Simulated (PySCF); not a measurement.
Members of one series of related molecules.

All values: PBE0/pcSseg-1 (PySCF) at GFN2-xTB geometries, gas phase, one conformer each.

(1) Rank by the highest Hirshfeld charge on any atom, lowest value first.
A. `CC[P@H](=O)CCCO`
B. `CC[C@@H](C)[P@H](=O)CC`
C. `C([P@H](=O)CC)CC(F)(F)F`

(2) Rank by HOMO energy, lowest first.
A. `CC[C@@H](C)[P@H](=O)CC`
B. `CC[P@H](=O)CSC`
C. `CC[P@H](=O)c1ccncc1`
D. `C(C)[P@@H](CC(F)(F)F)=O`
E. `CC[P@@H](=O)CCC(F)(F)F`

(3) Rank by HOMO–LUMO gap, highest first.
A. `CC[P@H](=O)c1ccccc1F`
B. `[C@H]([P@H](=O)CC)(CC)C`
C. `CC[P@H](=O)CCCO`
D. `CC[P@H](=O)c1ccncc1`
E. `CC[P@H](=O)CC(F)(F)F`
F. `C([P@@H](CSC)=O)C`

Answers

(1) C (+0.399 e), B (+0.411 e), A (+0.422 e).

(2) D (-8.08 eV), E (-7.83 eV), C (-7.63 eV), A (-7.50 eV), B (-6.47 eV).

(3) E (8.90 eV), B (8.59 eV), C (8.32 eV), F (7.18 eV), A (6.51 eV), D (6.12 eV).

All values together:

```csv
SMILES,change,formula,μ (D),HOMO (eV),LUMO (eV),lowest IAO charge (e),highest IAO charge (e),lowest Hirshfeld charge (e),highest Hirshfeld charge (e)
CC[P@H](=O)CC(F)(F)F,parent,C4H8F3OP,5.16,-8.08,0.82,-0.909 (O),+1.418 (P),-0.392 (O),+0.405 (P)
CC[P@H](=O)CSC,CH2CF3 replaced by CH2SCH3,C4H11OPS,2.56,-6.47,0.71,-0.928 (O),+1.410 (P),-0.387 (O),+0.406 (P)
CC[P@H](=O)CO,CH2CF3 replaced by CH2OH,C3H9O2P,3.48,-7.50,1.02,-0.933 (O),+1.384 (P),-0.411 (O),+0.405 (P)
CC[P@@H](=O)CCC(F)(F)F,CH2CF3 replaced by CH2CH2CF3,C5H10F3OP,4.34,-7.83,1.07,-0.929 (O),+1.406 (P),-0.396 (O),+0.399 (P)
CC[C@@H](C)[P@H](=O)CC,CH2CF3 replaced by sBu,C6H15OP,3.67,-7.50,1.09,-0.932 (O),+1.392 (P),-0.396 (O),+0.411 (P)
CC[P@H](=O)c1ccccc1F,CH2CF3 replaced by 2-FC6H4,C8H10FOP,3.52,-7.60,-1.09,-0.927 (O),+1.421 (P),-0.394 (O),+0.406 (P)
CC[P@H](=O)c1ccncc1,CH2CF3 replaced by 4-pyridyl,C7H10NOP,3.41,-7.63,-1.51,-0.921 (O),+1.414 (P),-0.392 (O),+0.415 (P)
CC[P@H](=O)CCCO,CH2CF3 replaced by C3H6OH,C5H13O2P,4.96,-7.41,0.91,-0.928 (O),+1.394 (P),-0.375 (O),+0.422 (P)
```

Conformers: `[CH3:1][CH2:2][P@H:3](=[O:4])[CH2:5][C:6]([F:7])([F:8])[F:9]` with C1–C2–P3–O4 -57°, C2–P3–C5–C6 -178°; `[CH3:1][CH2:2][P@H:3](=[O:4])[CH2:5][S:6][CH3:7]` with C1–C2–P3–O4 -56°, C2–P3–C5–S6 60°, P3–C5–S6–C7 78°; `[CH3:1][CH2:2][P@H:3](=[O:4])[CH2:5][OH:6]` with C1–C2–P3–O4 -168°, C2–P3–C5–O6 72°, P3–C5–O6–H 49°; `[CH3:1][CH2:2][P@@H:3](=[O:4])[CH2:5][CH2:6][C:7]([F:8])([F:9])[F:10]` with C1–C2–P3–O4 61°, C2–P3–C5–C6 -161°, P3–C5–C6–C7 -73°; `[CH3:1][CH2:2][C@@H:3]([CH3:4])[P@H:5](=[O:6])[CH2:7][CH3:8]` with C1–C2–C3–C4 -179°, C2–C3–P5–O6 -47°, C3–P5–C7–C8 -172°; `[CH3:1][CH2:2][P@H:3](=[O:4])[c:5]1[cH:6][cH:7][cH:8][cH:9][c:10]1[F:11]` with C1–C2–P3–O4 -56°, C2–P3–C5–C6 119°; `[CH3:1][CH2:2][P@H:3](=[O:4])[c:5]1[cH:6][cH:7][n:8][cH:9][cH:10]1` with C1–C2–P3–O4 57°, C2–P3–C5–C6 115°; `[CH3:1][CH2:2][P@H:3](=[O:4])[CH2:5][CH2:6][CH2:7][OH:8]` with C1–C2–P3–O4 57°, C2–P3–C5–C6 -153°, P3–C5–C6–C7 -46°, C5–C6–C7–O8 -53°, C6–C7–O8–H 81°.

Q: Give the shifts from the parent, `CC[P@H](=O)CC(F)(F)F`.

A: 
| SMILES | change in μ (D) | change in HOMO (eV) | change in LUMO (eV) |
| --- | --- | --- | --- |
| CC[P@H](=O)CSC | -2.60 | +1.61 | -0.11 |
| CC[P@H](=O)CO | -1.68 | +0.58 | +0.20 |
| CC[P@@H](=O)CCC(F)(F)F | -0.82 | +0.25 | +0.25 |
| CC[C@@H](C)[P@H](=O)CC | -1.49 | +0.58 | +0.27 |
| CC[P@H](=O)c1ccccc1F | -1.64 | +0.48 | -1.91 |
| CC[P@H](=O)c1ccncc1 | -1.75 | +0.45 | -2.33 |
| CC[P@H](=O)CCCO | -0.20 | +0.67 | +0.09 |

Timing: 8 timed runs behind this (PBE0/pcSseg-1 NMR shielding; inputs of 15 to 23 atoms) took 14 s to 2.3 min of wall time each (median 70 s), on one thread of various Arm Neoverse and Intel Xeon processors (where recorded). Some hosts were shared, so the times are rough.
